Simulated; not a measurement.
Input (B3LYP-D3(BJ)/def2-TZVP):

Input:
```yaml
crystal:
  periodic: [false, false, false]
  atoms:
    - {symbol: Zr, position_ang: [-0.00247728, -0.00363318, -0.00890839]}
    - {symbol: O, position_ang: [-1.33332312, -1.16406068, -0.05226038]}
    - {symbol: F, position_ang: [-0.31672959, 1.75073396, -0.72056850]}
    - {symbol: F, position_ang: [1.66582241, -0.57861738, 0.74601594]}
basis:
  gaussian:
    orbitals: def2-TZVP
hamiltonian:
  xc: b3lyp
  dispersion: d3bj
total_charge: -1
magnetization: {spin_polarized: true, initial_magnetization: 1}
relax: {f_tol: 0.002, max_steps: 150}
```

Output:

```
Functional definition: B3LYP
integrals: 0.04 GiB planned
818 factors; their error is unknown
mean field: 0.55 GiB planned
mean field evaluation 1: about -8766.2244 eV, gradient 3.8e1 eV
mean field evaluation 2: about -8650.1293 eV, gradient 1.5e2 eV
mean field evaluation 4: about -8771.6904 eV, gradient 6.2e0 eV
mean field evaluation 8: about -8771.8112 eV, gradient 5.6e-2 eV
mean field evaluation 16: about -8771.8532 eV, gradient 1.1e-4 eV
mean field -8771.85322856 eV, -322.3596603739 hartree, gradient 2.9e-5 eV, S^2 0.751401; 0 other end points of the search recorded, 0 dependent functions left out
the calculation of the forces begins
reference -8771.85346686 eV, -322.3596691312 hartree; 20, 19 occupied and 113, 114 virtual orbitals, 818 factors
relax step   1: F+E_penalty+E_count = -8771.95322898 eV  Δ(F+E_penalty+E_count) = +0.000e0 eV  max|allowed force component| = 1.900e0 eV/Å  Δτ_max = 0.0000 Å  (33 SCF iters, accepted)
these checks for a lower state are left out or cut short: starts, cluster_reference, orbital_swaps, neighbouring_geometries, increment
integrals: 0.04 GiB planned
818 factors; their error is unknown
mean field: 0.55 GiB planned
mean field -8772.06015470 eV, -322.3672647693 hartree, gradient 2.0e-5 eV, S^2 0.751620; 0 other end points of the search recorded, 0 dependent functions left out
the calculation of the forces begins
reference -8772.06040285 eV, -322.3672738888 hartree; 20, 19 occupied and 113, 114 virtual orbitals, 818 factors
relax step   2: F+E_penalty+E_count = -8772.15869740 eV  Δ(F+E_penalty+E_count) = -2.055e-1 eV  max|allowed force component| = 2.562e-1 eV/Å  Δτ_max = 0.0824 Å  (36 SCF iters, accepted)
these checks for a lower state are left out or cut short: starts, cluster_reference, orbital_swaps, neighbouring_geometries, increment
integrals: 0.04 GiB planned
818 factors; their error is unknown
mean field: 0.55 GiB planned
mean field evaluation 32: about -8772.0656 eV, gradient 1.2e-5 eV
mean field -8772.06557008 eV, -322.3674637807 hartree, gradient 1.2e-5 eV, S^2 0.751623; 0 other end points of the search recorded, 0 dependent functions left out
the calculation of the forces begins
reference -8772.06581967 eV, -322.3674729532 hartree; 20, 19 occupied and 113, 114 virtual orbitals, 818 factors
relax step   3: F+E_penalty+E_count = -8772.16395115 eV  Δ(F+E_penalty+E_count) = -5.254e-3 eV  max|allowed force component| = 8.389e-2 eV/Å  Δτ_max = 0.0195 Å  (35 SCF iters, accepted)
these checks for a lower state are left out or cut short: starts, cluster_reference, orbital_swaps, neighbouring_geometries, increment
integrals: 0.04 GiB planned
818 factors; their error is unknown
mean field: 0.55 GiB planned
mean field -8772.06591095 eV, -322.3674763077 hartree, gradient 2.3e-5 eV, S^2 0.751613; 0 other end points of the search recorded, 0 dependent functions left out
the calculation of the forces begins
reference -8772.06616063 eV, -322.3674854831 hartree; 20, 19 occupied and 113, 114 virtual orbitals, 818 factors
relax step   4: F+E_penalty+E_count = -8772.16429831 eV  Δ(F+E_penalty+E_count) = -3.472e-4 eV  max|allowed force component| = 1.807e-2 eV/Å  Δτ_max = 0.0070 Å  (35 SCF iters, accepted)
these checks for a lower state are left out or cut short: starts, cluster_reference, orbital_swaps, neighbouring_geometries, increment
integrals: 0.04 GiB planned
818 factors; their error is unknown
mean field: 0.55 GiB planned
mean field -8772.06607646 eV, -322.3674823899 hartree, gradient 1.9e-5 eV, S^2 0.751608; 0 other end points of the search recorded, 0 dependent functions left out
the calculation of the forces begins
reference -8772.06632609 eV, -322.3674915635 hartree; 20, 19 occupied and 113, 114 virtual orbitals, 818 factors
relax step   5: F+E_penalty+E_count = -8772.16448447 eV  Δ(F+E_penalty+E_count) = -1.862e-4 eV  max|allowed force component| = 1.451e-2 eV/Å  Δτ_max = 0.0148 Å  (34 SCF iters, accepted)
these checks for a lower state are left out or cut short: starts, cluster_reference, orbital_swaps, neighbouring_geometries, increment
integrals: 0.04 GiB planned
818 factors; their error is unknown
mean field: 0.55 GiB planned
mean field -8772.08094018 eV, -322.3680286217 hartree, gradient 2.5e-5 eV, S^2 0.751552; 0 other end points of the search recorded, 0 dependent functions left out
the calculation of the forces begins
reference -8772.08119373 eV, -322.3680379395 hartree; 20, 19 occupied and 113, 114 virtual orbitals, 818 factors
relax step   6: F+E_penalty+E_count = -8772.17954545 eV  Δ(F+E_penalty+E_count) = -1.506e-2 eV  max|allowed force component| = 1.454e-1 eV/Å  Δτ_max = 0.1541 Å  (40 SCF iters, accepted)
these checks for a lower state are left out or cut short: starts, cluster_reference, orbital_swaps, neighbouring_geometries, increment
integrals: 0.04 GiB planned
818 factors; their error is unknown
mean field: 0.55 GiB planned
mean field -8772.09487636 eV, -322.3685407666 hartree, gradient 1.1e-5 eV, S^2 0.751402; 0 other end points of the search recorded, 0 dependent functions left out
the calculation of the forces begins
reference -8772.09513197 eV, -322.3685501601 hartree; 20, 19 occupied and 113, 114 virtual orbitals, 818 factors
relax step   7: F+E_penalty+E_count = -8772.19414395 eV  Δ(F+E_penalty+E_count) = -1.460e-2 eV  max|allowed force component| = 1.570e-1 eV/Å  Δτ_max = 0.0910 Å  (40 SCF iters, accepted)
these checks for a lower state are left out or cut short: starts, cluster_reference, orbital_swaps, neighbouring_geometries, increment
integrals: 0.04 GiB planned
818 factors; their error is unknown
mean field: 0.55 GiB planned
mean field evaluation 64: about -8772.0553 eV, gradient 9.7e-4 eV
mean field -8772.09507354 eV, -322.3685480129 hartree, gradient 1.6e-5 eV, S^2 0.751394; 0 other end points of the search recorded, 0 dependent functions left out
the calculation of the forces begins
reference -8772.09532921 eV, -322.3685574088 hartree; 20, 19 occupied and 113, 114 virtual orbitals, 818 factors
relax step   8: F+E_penalty+E_count = -8772.19438128 eV  Δ(F+E_penalty+E_count) = -2.373e-4 eV  max|allowed force component| = 1.663e-1 eV/Å  Δτ_max = 0.0040 Å  (36 SCF iters, accepted)
these checks for a lower state are left out or cut short: starts, cluster_reference, orbital_swaps, neighbouring_geometries, increment
integrals: 0.04 GiB planned
818 factors; their error is unknown
mean field: 0.55 GiB planned
mean field -8772.04151904 eV, -322.3665799213 hartree, gradient 1.7e-5 eV, S^2 0.751272; 0 other end points of the search recorded, 0 dependent functions left out
the calculation of the forces begins
reference -8772.04177644 eV, -322.3665893807 hartree; 20, 19 occupied and 113, 114 virtual orbitals, 818 factors
relax step   9: F+E_penalty+E_count = -8772.14192340 eV  Δ(F+E_penalty+E_count) = +5.246e-2 eV  max|allowed force component| = 1.044e0 eV/Å  Δτ_max = 0.1955 Å  (41 SCF iters, rejected (line search))
these checks for a lower state are left out or cut short: starts, cluster_reference, orbital_swaps, neighbouring_geometries, increment
integrals: 0.04 GiB planned
818 factors; their error is unknown
mean field: 0.55 GiB planned
mean field -8772.10090350 eV, -322.3687622601 hartree, gradient 1.5e-5 eV, S^2 0.751308; 0 other end points of the search recorded, 0 dependent functions left out
the calculation of the forces begins
reference -8772.10116084 eV, -322.3687717170 hartree; 20, 19 occupied and 113, 114 virtual orbitals, 818 factors
relax step  10: F+E_penalty+E_count = -8772.20066855 eV  Δ(F+E_penalty+E_count) = -6.287e-3 eV  max|allowed force component| = 1.565e-2 eV/Å  Δτ_max = 0.0716 Å  (41 SCF iters, accepted)
these checks for a lower state are left out or cut short: starts, cluster_reference, orbital_swaps, neighbouring_geometries, increment
integrals: 0.04 GiB planned
818 factors; their error is unknown
mean field: 0.55 GiB planned
mean field -8772.10096771 eV, -322.3687646197 hartree, gradient 1.8e-5 eV, S^2 0.751316; 0 other end points of the search recorded, 0 dependent functions left out
the calculation of the forces begins
reference -8772.10122503 eV, -322.3687740761 hartree; 20, 19 occupied and 113, 114 virtual orbitals, 818 factors
relax step  11: F+E_penalty+E_count = -8772.20069960 eV  Δ(F+E_penalty+E_count) = -3.105e-5 eV  max|allowed force component| = 3.353e-3 eV/Å  Δτ_max = 0.0054 Å  (35 SCF iters, accepted)
these checks for a lower state are left out or cut short: starts, cluster_reference, orbital_swaps, neighbouring_geometries, increment
integrals: 0.04 GiB planned
818 factors; their error is unknown
mean field: 0.55 GiB planned
mean field evaluation 96: about -8772.1009 eV, gradient 4.8e-4 eV
mean field -8772.10094490 eV, -322.3687637814 hartree, gradient 1.0e-5 eV, S^2 0.751312; 0 other end points of the search recorded, 0 dependent functions left out
the calculation of the forces begins
reference -8772.10120220 eV, -322.3687732372 hartree; 20, 19 occupied and 113, 114 virtual orbitals, 818 factors
relax step  12: F+E_penalty+E_count = -8772.20070024 eV  Δ(F+E_penalty+E_count) = -6.472e-7 eV  max|allowed force component| = 1.797e-3 eV/Å  Δτ_max = 0.0026 Å  (31 SCF iters, accepted)
integrals: 0.04 GiB planned
818 factors; their error is unknown
mean field: 0.55 GiB planned
mean field -8772.10094490 eV, -322.3687637814 hartree, gradient 1.0e-5 eV, S^2 0.751312; 1 other end points of the search recorded, 0 dependent functions left out
the calculation of the forces begins
reference -8772.10120220 eV, -322.3687732372 hartree; 20, 19 occupied and 113, 114 virtual orbitals, 818 factors
Total energy: -8772.20095755 eV, -322.3724391785 hartree
Atom 0 at    -0.115503     0.088075     0.289828 Å, force     0.001113    -0.000071    -0.001616 eV/Å
Atom 1 at    -1.290530    -1.189856    -0.151337 Å, force    -0.001797    -0.001278     0.000399 eV/Å
Atom 2 at    -0.294356     1.732668    -0.829809 Å, force     0.000242     0.000791     0.000535 eV/Å
Atom 3 at     1.713681    -0.626465     0.655596 Å, force     0.000442     0.000557     0.000683 eV/Å
Dipole moment:     0.344365     0.274384    -0.029749 e Å
```
